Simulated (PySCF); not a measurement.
## 17O chemical shifts

Level of theory: GIAO PBE0/pcSseg-1 shieldings, geometry from GFN2-xTB, in PySCF 2.14.0 with density-fitted response routines (one averaged value for each set of equivalent atoms, in vacuum, no relativistic terms, single conformer).

Shieldings were converted by a linear fit to measured shifts: 17O: δ = 266.70 − 0.911σ (rms 10.7 ppm, 155 shifts, 12.2 ppm with the 3 outliers that the fit left out vs liquid water, solution or neat liquid). Occasional misses reach two or three times the rms, and more in compound classes unlike the fitted ones.

Give the 17O shifts of `[SiH3]O[SiH2]O[SiH2]n1ccnc1`, `CN(S(C)(=O)=O)S(=O)(=O)F`, `CO[C@@H]1[C@@H](F)[C@@H]1[SiH3]`, `C#C/C=C/S(=O)(=O)O`, `C#Cc1pc(C)oc1Cl`.

## Answers


```csv
compound,environment,δ (ppm)
[SiH3:1][O:2][SiH2:3][O:4][SiH2:5][n:6]1[cH:7][cH:8][n:9][cH:10]1,O4: oxygen bonded to 2 Si,30.2
[SiH3:1][O:2][SiH2:3][O:4][SiH2:5][n:6]1[cH:7][cH:8][n:9][cH:10]1,O2: oxygen bonded to 2 Si,0.2
[CH3:1][N:2]([S:3]([CH3:4])(=[O:5])=[O:6])[S:7](=[O:8])(=[O:9])[F:10],O5/6: S=O oxygen (×2),176.1
[CH3:1][N:2]([S:3]([CH3:4])(=[O:5])=[O:6])[S:7](=[O:8])(=[O:9])[F:10],O8/9: S=O oxygen (×2),174.2
CO[C@@H]1[C@@H](F)[C@@H]1[SiH3],ether oxygen,-8.3
[CH:1]#[C:2]/[CH:3]=[CH:4]/[S:5](=[O:6])(=[O:7])[OH:8],O6/7: S=O oxygen (×2),166.5
[CH:1]#[C:2]/[CH:3]=[CH:4]/[S:5](=[O:6])(=[O:7])[OH:8],"O8: oxygen bonded to S, H",155.7
C#Cc1pc(C)oc1Cl,aromatic ring oxygen,296.4
```

Run times: 5 timed runs behind this (PBE0/pcSseg-1 NMR shielding; inputs of 12 to 20 atoms) took 21 s to 2.5 min of wall time each (median 61 s), on one thread of Arm Neoverse N1 (where recorded). Some hosts were shared with other jobs.
